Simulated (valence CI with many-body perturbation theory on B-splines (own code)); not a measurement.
## Bk⁹²⁺: electric-dipole lines

Level of theory: configuration interaction combined with many-body perturbation theory (CI+MBPT): three valence electrons over a frozen Dirac-Fock core [He], radial functions for each j: 11 s, 11 p, 10 d, 8 f, 5 g, 2 h, with the one-electron correlation potential Σ1, the two-electron term Σ2, the three-electron term Σ3, Breit, model QED; selected CI, second order for the rest, scaled by the run's own slope (own B-spline code, finite nucleus).

No measured spectrum was set against this ion. As an estimate, large intervals hold to a few tenths of a per cent, small ones and those within an open d or f shell to about a per cent.

Lines 1 to 50 of 559 in falling wavelength, among levels below 2388.8 Ry, chosen from the strongest by gf and those to the six lowest levels. Wavelengths and rates use the calculated energies. Electric multipoles are in the length gauge, E1 and E2 with the static RPA response of the core. Weak lines are less certain than strong ones. Lines between different terms over intervals too small for the method are left out, as are lines whose strength nearly cancels. The highest levels of a list are the least certain.

Levels are named by their leading jj configuration (3d3/2^4 stands for four electrons in 3d with j = 3/2), which in mixed levels can hold well under half, so a name can repeat and another be missing. Letters in brackets count levels of one name in rising energy.

```tsv
λ vac (Å)	Upper	Lower	A (s⁻¹)	log gf	Branch %
322.0	(2p1/2^2 5g7/2) J=7/2	(2p1/2^2 5f5/2) J=5/2	1.50e+09	-0.73	0.0
321.1	(2s 2p1/2 5g7/2) J=7/2 [a]	(2s 2p1/2 5f5/2) J=5/2 [a]	1.51e+09	-0.73	0.0
320.1	(2s^2 5g7/2) J=7/2	(2s^2 5f5/2) J=5/2	1.53e+09	-0.73	0.0
317.3	(2s 2p1/2 5g7/2) J=9/2	(2s 2p1/2 5f5/2) J=7/2	1.54e+09	-0.63	0.0
294.6	(2p1/2^2 5f7/2) J=7/2	(2p1/2^2 5d5/2) J=5/2	3.47e+09	-0.44	0.0
286.2	(2s 2p1/2 5f7/2) J=5/2	(2s 2p1/2 5d5/2) J=3/2	3.36e+09	-0.61	0.0
285.4	(2s 2p1/2 5f7/2) J=7/2 [b]	(2s 2p1/2 5d5/2) J=5/2 [b]	3.50e+09	-0.47	0.0
283.6	(2s 2p1/2 5f7/2) J=7/2 [a]	(2s 2p1/2 5d5/2) J=5/2 [a]	3.79e+09	-0.44	0.0
281.6	(2s 2p1/2 5f7/2) J=9/2	(2s 2p1/2 5d5/2) J=7/2	3.97e+09	-0.33	0.0
272.7	(2s^2 5f7/2) J=7/2	(2s^2 5d5/2) J=5/2	4.36e+09	-0.41	0.0
152.7	(2p1/2^2 4f7/2) J=7/2	(2p1/2^2 4d5/2) J=5/2	6.96e+09	-0.71	0.0
141.7	(2s 2p1/2 5f5/2) J=3/2	(2s 2p1/2 5d3/2) J=1/2	2.15e+10	-0.59	0.0
141.2	(2s 2p1/2 5f5/2) J=5/2 [b]	(2s 2p1/2 5d3/2) J=3/2 [b]	2.42e+10	-0.36	0.0
140.2	(2p1/2^2 5f5/2) J=5/2	(2p1/2^2 5d3/2) J=3/2	2.98e+10	-0.28	0.0
140.2	(2s 2p1/2 4f7/2) J=7/2 [a]	(2s 2p1/2 4d5/2) J=5/2 [a]	8.56e+09	-0.70	0.0
139.6	(2s^2 5f5/2) J=5/2	(2s^2 5d3/2) J=3/2	2.93e+10	-0.29	0.0
138.9	(2s 2p1/2 5f5/2) J=5/2 [a]	(2s 2p1/2 5d3/2) J=3/2 [a]	3.04e+10	-0.28	0.0
138.8	(2s 2p1/2 4f7/2) J=9/2	(2s 2p1/2 4d5/2) J=7/2	9.07e+09	-0.58	0.0
137.8	(2s 2p1/2 5f5/2) J=7/2	(2s 2p1/2 5d3/2) J=5/2	3.05e+10	-0.16	0.0
132.6	(2s^2 4f7/2) J=7/2	(2s^2 4d5/2) J=5/2	1.02e+10	-0.67	0.0
130.5	(2p1/2^2 5d5/2) J=5/2	(2p1/2^2 5p3/2) J=3/2	4.79e+10	-0.13	0.0
130.3	(2s 2p1/2 5d5/2) J=7/2	(2s 2p1/2 5p3/2) J=5/2	4.79e+10	-0.01	0.0
129.9	(2s^2 5d5/2) J=5/2	(2s^2 5p3/2) J=3/2	4.64e+10	-0.15	0.0
129.5	(2s 2p1/2 5d5/2) J=5/2 [a]	(2s 2p1/2 5p3/2) J=3/2 [a]	4.88e+10	-0.13	0.0
129.1	(2s 2p1/2 5d5/2) J=5/2 [b]	(2s 2p1/2 5p3/2) J=3/2 [b]	4.17e+10	-0.20	0.0
127.4	(2s 2p1/2 5d5/2) J=3/2	(2s 2p1/2 5p3/2) J=1/2	3.85e+10	-0.43	0.0
72.94	(2p1/2^2 4f5/2) J=5/2	(2p1/2^2 4d3/2) J=3/2	5.94e+10	-0.55	0.0
72.65	(2s 2p1/2 4f5/2) J=5/2 [b]	(2s 2p1/2 4d3/2) J=3/2 [b]	4.75e+10	-0.65	0.0
69.55	(2s 2p1/2 4f5/2) J=7/2	(2s 2p1/2 4d3/2) J=5/2	6.14e+10	-0.45	0.0
69.10	(2s^2 4f5/2) J=5/2	(2s^2 4d3/2) J=3/2	5.59e+10	-0.62	0.0
66.74	(2s 2p1/2 4d5/2) J=7/2	(2s 2p1/2 4p3/2) J=5/2	1.30e+11	-0.16	0.0
66.60	(2p1/2^2 4d5/2) J=5/2	(2p1/2^2 4p3/2) J=3/2	1.32e+11	-0.28	0.0
65.94	(2s 2p1/2 4d5/2) J=5/2 [a]	(2s 2p1/2 4p3/2) J=3/2 [a]	1.34e+11	-0.28	0.0
65.41	(2s 2p1/2 4d5/2) J=5/2 [b]	(2s 2p1/2 4p3/2) J=3/2 [b]	1.16e+11	-0.35	0.0
65.37	(2s^2 4d5/2) J=5/2	(2s^2 4p3/2) J=3/2	1.35e+11	-0.29	0.0
65.27	(2s 2p1/2 4d5/2) J=3/2	(2s 2p1/2 4p3/2) J=1/2	1.03e+11	-0.58	0.0
36.65	(2s 2p1/2 5d3/2) J=3/2 [b]	(2s 2p1/2 5p1/2) J=1/2 [b]	9.41e+11	-0.12	0.1
36.56	(2s 2p1/2 5d3/2) J=1/2	(2s 2p1/2 5p1/2) J=1/2 [b]	1.48e+12	-0.23	0.1
36.23	(2p1/2^2 5d3/2) J=3/2	(2p1/2^2 5p1/2) J=1/2	1.77e+12	0.14	0.4
36.13	(2s 2p1/2 5d3/2) J=3/2 [a]	(2s 2p1/2 5p1/2) J=1/2 [a]	1.76e+12	0.14	0.2
36.07	(2s^2 5d3/2) J=3/2	(2s^2 5p1/2) J=1/2	1.77e+12	0.14	0.2
36.00	(2s 2p1/2 5d3/2) J=5/2	(2s 2p1/2 5p1/2) J=3/2	1.68e+12	0.29	0.4
35.70	(2s 2p1/2 5d3/2) J=3/2 [b]	(2s 2p1/2 5p1/2) J=3/2	8.27e+11	-0.20	0.1
35.42	(2s 2p1/2 5p3/2) J=1/2	(2s 2p1/2 5s) J=1/2 [b]	1.73e+12	-0.19	0.3
35.35	(2s 2p1/2 5p3/2) J=3/2 [b]	(2s 2p1/2 5s) J=1/2 [b]	1.13e+12	-0.07	0.3
35.13	(2p1/2^2 5p3/2) J=3/2	(2p1/2^2 5s) J=1/2	2.08e+12	0.19	0.5
34.96	(2s 2p1/2 5p3/2) J=3/2 [a]	(2s 2p1/2 5s) J=1/2 [a]	2.08e+12	0.18	0.7
34.82	(2s^2 5p3/2) J=3/2	(2s^2 5s) J=1/2	2.09e+12	0.18	1.3
34.74	(2s 2p1/2 5p3/2) J=5/2	(2s 2p1/2 5s) J=3/2	1.98e+12	0.33	1.4
34.69	(2s 2p1/2 5p3/2) J=3/2 [b]	(2s 2p1/2 5s) J=3/2	9.52e+11	-0.16	0.2
```

Cost: the calculation behind this took 1.8 min on one thread of Intel Xeon Platinum 8259CL (Skylake/Cascade Lake). The host was shared with other jobs, which can slow a run.
